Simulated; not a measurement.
Reactions of `CN[SiH2]CN`.

Calculated with an electronic-structure code (gas phase, PBE0-D4/def2-TZVP geometries, no zero-point term in ΔE). CBS: MP2 limit from def2 TZ/QZ plus the TZ coupled-cluster correction, frozen cores. This one scheme is used for every species. DFT in def2-TZVPP. B3LYP here is the variant with VWN-RPA as its local correlation; programs differ in this. Triplets are unrestricted, without spin–orbit coupling. Each species was taken in one conformer, which may not be the lowest.

```tsv
reaction	CCSD(T)/CBS(def2) (kcal/mol)
`CN[SiH2]CN` + `[AlH2][SH]` → `NC[S][AlH2]` + `CN[SiH3]`	10.9
`CN[SiH2]CN` + H₂ → `CN[SiH3]` + CH₃NH₂	-6.4
`CN[SiH2]CN` + HCl → `CN[SiH2]CCl` + NH₃	-6.5
`CN[SiH2]CN` + CH₃OH → `CN[SiH2]OC` + CH₃NH₂	-28.8
`CN[SiH2]CN` + `BNB` → `BN(B)C` + `NC[SiH2]N`	-1.9
`CN[SiH2]CN` → `CNCN` + `[SiH2]`	75.0
`CN[SiH2]CN` + PH₃ → `NC[SiH2]P` + CH₃NH₂	6.7
`CN[SiH2]CN` → `[CH2]` (triplet) + `NC[SiH2]N`	?
`CN[SiH2]CN` + H₂O → `NC[SiH2]O` + CH₃NH₂	?
`CN[SiH2]CN` + `C[NH][AlH2]` → `C[N](C)[AlH2]` + `NC[SiH2]N`	?
```

**Question.** Fill in the missing values. (Estimate.)

**Answer.** The calculation gave: `CN[SiH2]CN` → `[CH2]` (triplet) + `NC[SiH2]N`: +93.7 kcal/mol; `CN[SiH2]CN` + H₂O → `NC[SiH2]O` + CH₃NH₂: -10.4 kcal/mol; `CN[SiH2]CN` + `C[NH][AlH2]` → `C[N](C)[AlH2]` + `NC[SiH2]N`: -3.6 kcal/mol.

Largest T1 diagnostic: 0.014, for `[SiH2]`.

Wall times of runs on species here (2 to 15 atoms): PBE0-D4/def2-TZVPP single point (23 runs), 0.05 to 6 s each on 2 to 4 threads, plus one NVIDIA H100 GPU for one of the runs; PBE0-D4/def2-TZVP vibrational analysis (18 runs), 0.15 s to 5.2 min each on 2 threads. They ran on various AMD EPYC, Arm Neoverse and Intel Xeon processors (where recorded). Some hosts and some GPUs were shared, so the times are rough. The program was a development build.
